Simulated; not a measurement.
All-electron atom: neutral flerovium in [Rn] 5f14 6d10 7s2 7p2 (a chosen configuration; the ground configuration is not known). Calculated with a radial shooting solver on a logarithmic mesh with Libxc functionals: scalar-relativistic Kohn-Sham, r2SCAN, spin-polarised, spherical densities, finite nucleus; open shells are filled with parallel spins first (spin-orbit coupling, left out, can overturn this in heavy ions); meta-GGA in the generalised Kohn-Sham scheme; Fermi nuclear charge, rms radius 6.1 fm (estimated from 0.836 A^(1/3) + 0.57 fm).

Local quantities along the radius. ELF = 1/(1 + alpha^2) is the electron localisation function; alpha = (tau - tau_W)/tau_unif compares the Pauli kinetic energy density with that of the uniform gas (summed over spins). tau is taken from the large components.

```
   r/bohr * ELF (the largest magnitude, 1, reaches the edge; | marks zero)
0.0007172 |                                                      *
0.0009876 |                                                      *
  0.00136 |                                                      *
 0.001888 |                                                      *
   0.0026 |                                                      *
 0.003609 |                                                     *
 0.004971 |                                                    *
   0.0069 |                                             *
 0.009502 |                           *
  0.01309 |                 *
  0.01817 |                          *
  0.02502 |                                       *
  0.03473 |                                      *
  0.04782 |                     *
  0.06586 |                        *
  0.09143 |                                     *
   0.1259 |                       *
   0.1748 |                          *
   0.2407 |                                     *
   0.3315 |                *
   0.4601 |                               *
   0.6337 |                              *
   0.8797 |                       *
    1.211 |                              *
    1.682 |                           *
    2.316 |                       *
    3.189 |                       *
    4.427 |                       *
    6.097 |           *
    8.464 |*
    11.66 *
```

On this mesh the ELF has minima near r = 0.013, 0.056, 0.15, 0.33, 0.88 bohr, which separate the shells, and maxima near 0.029 (0.76), 0.091 (0.69), 0.24 (0.69), 0.54 (0.65), 1.2 (0.56), 3.8 (0.46).

Timing: the calculation behind this took 0.33 s of wall time on one thread of Arm Neoverse V2. The host was shared, so the time is rough.
